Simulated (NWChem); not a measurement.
```
                SMILES   formula  geometry optimised at
-  -------------------  --------  ---------------------
A          [MgH][SiH3]    MgSiH4          PBE0/def2-SVP
B   [OH][In]([Cl])[Cl]   InHOCl2          PBE0/def2-SVP
C  [O]=[Ti]([CH3])[OH]   CH4O2Ti          PBE0/def2-SVP
D       [SiH3][Mg][Cl]  MgSiH3Cl          PBE0/def2-SVP
```

Rank by lowest singlet excitation energy, lowest first, as NWChem gives it at PBE0/def2-SVPD, TDA; def2 core potentials past Kr. Flexible species stand in one conformer each, which need not be the lowest.

C (3.26 eV), A (4.62 eV), B (4.89 eV), D (5.57 eV)
